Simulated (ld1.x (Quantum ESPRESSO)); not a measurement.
**Cutoff test, Eu (Z = 63), RRKJ**

```json
{
 "Element": "europium (Eu)",
 "Generator": "ld1.x (Quantum ESPRESSO) 7.5",
 "Type": "norm-conserving RRKJ (Kleinman–Bylander form)",
 "Functional": "PBEsol",
 "Relativity": "scalar-relativistic",
 "Frozen core": "[Kr] 4d10",
 "Valence charge": "17",
 "Reference configuration": "4f7 5s2 5p6 5d0 6s1.5 6p0.5",
 "Partial waves": "5p (bound): rc 2.55 bohr; 5d (bound, empty): rc 0.65 bohr; 4f (bound): rc 1.30 bohr; 5s (bound): rc 1.75 bohr",
 "Local potential": "the s channel",
 "Core correction": "Bessel-smoothed model core inside 0.50 bohr"
}
```

Occupied shells without a wave of their own: 6p, 6s. They enter only through the test configuration that unscreens the potential, and ld1.x also counts them in the model core charge.

The pseudo-atom Hamiltonian at the reference potential is diagonalised in spherical Bessel functions j_l(qr) that vanish at 20 bohr, with q² up to the cutoff. All-electron valence levels (Ry): 5p -1.7996, 6p -0.1104, 5d -0.1529, 4f -0.2522, 5s -3.3367, 6s -0.2956.

Question: How do the lowest levels (Ry) of each channel move with the cutoff, and are there ghosts?

Answer:

```tsv
cutoff (Ry)	p #1	p #2	p #3	d #1	d #2	f #1	f #2	s #1	s #2	Σ f·Δε (mRy)
8	-1.7263	-0.1052	0.0336	-0.2340	0.0284	0.0793	0.1886	-3.0429	-0.2813	3391.2
21	-1.7996	-0.1115	0.0316	-0.3786	0.0219	0.0792	0.1884	-3.3161	-0.3053	2366.1
45	-1.7996	-0.1118	0.0315	-0.3865	0.0216	0.0792	0.1883	-3.3326	-0.3074	2329.4
90	-1.7997	-0.1118	0.0315	-2.3508	-0.0589	0.0770	0.1020	-3.3366	-0.3079	2304.5
160	-1.7997	-0.1118	0.0315	-4.7276	-0.1506	-0.2511	0.0794	-3.3367	-0.3079	8.2
300	-1.7997	-0.1118	0.0315	-4.7992	-0.1523	-0.2522	0.0794	-3.3367	-0.3079	0.2
400	-1.7997	-0.1118	0.0315	-4.8224	-0.1528	-0.2522	0.0794	-3.3367	-0.3079	0.0
```

Result: ghost state, extra bound levels that the all-electron valence spectrum of the same l lacks: d at -65.6 eV (a true bound ghost makes a file unfit for plane-wave use); 10 mRy is reached at 160 Ry and 1 mRy at 230 Ry.

Note: ghost state, extra bound levels that the all-electron valence spectrum of the same l lacks: d at -65.6 eV. A true bound ghost makes a file unfit for plane-wave use. ld1.x takes every shell without a wave as core, so the model core holds the 6p, 6s electrons as well and exchange and correlation see them twice. This cancels in the reference configuration, but the file is broken for other ones, and its errors say nothing about a proper core correction. The 5d radius (0.65 bohr) lies inside the outermost node of the all-electron wave (0.82 bohr), which a nodeless pseudo-wave cannot match soundly. 1 of 7 tests not solved or not reliable.

The run behind this needed 3.1 s (wall time) on one thread (processor not recorded).
